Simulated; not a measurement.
Results of a calculation; reference values are marked as such.
These are the eigenvalues of the occupied orbitals of an atom or ion with whole-number occupations (Ry). Level of theory: Dirac Kohn-Sham, PBEsol, spin-unpolarised, spherical densities, point nucleus (a radial shooting solver on a logarithmic mesh with Libxc functionals).

| orbital | eigenvalue |
|---|---|
| 1s1/2 | -13825.30 |
| 2s1/2 | -2796.736 |
| 2p1/2 | -2707.290 |
| 2p3/2 | -1946.527 |
| 3s1/2 | -746.1507 |
| 3p1/2 | -706.7058 |
| 3p3/2 | -523.0698 |
| 3d3/2 | -467.7747 |
| 3d5/2 | -436.2360 |
| 4s1/2 | -211.3821 |
| 4p1/2 | -192.9478 |
| 4p3/2 | -140.8406 |
| 4d3/2 | -114.0500 |
| 4d5/2 | -105.6103 |
| 4f5/2 | -70.41721 |
| 4f7/2 | -67.94473 |
| 5s1/2 | -53.90027 |
| 5p1/2 | -45.88128 |
| 5p3/2 | -31.07312 |
| 5d3/2 | -19.93714 |
| 5d5/2 | -17.84557 |
| 6s1/2 | -9.28817 |
| 6p1/2 | -6.49843 |
| 5f5/2 | -4.80213 |
| 5f7/2 | -4.37438 |
| 6p3/2 | -3.53702 |
| 7s1/2 | -0.63192 |
| 6d3/2 | -0.60077 |
| 6d5/2 | -0.40030 |

Which element is it, and in what charge state? The configuration may be excited. Open shells, if any, fill j = l - 1/2 first.

Answer. Z = 111, roentgenium, charge 0: Rg in [Rn] 5f14 6d10 7s1. The list shows which subshells hold electrons but not how many an open one holds; the 1s level, -6912.7 hartree, gives Z - s = 117.6 by -(Z - s)^2/2, which with screening and relativity narrows Z to a few neighbours, and the depths of the outer levels then fix element, charge and occupations together.

The calculation behind this took 0.31 s (wall time) on one thread (processor not recorded).
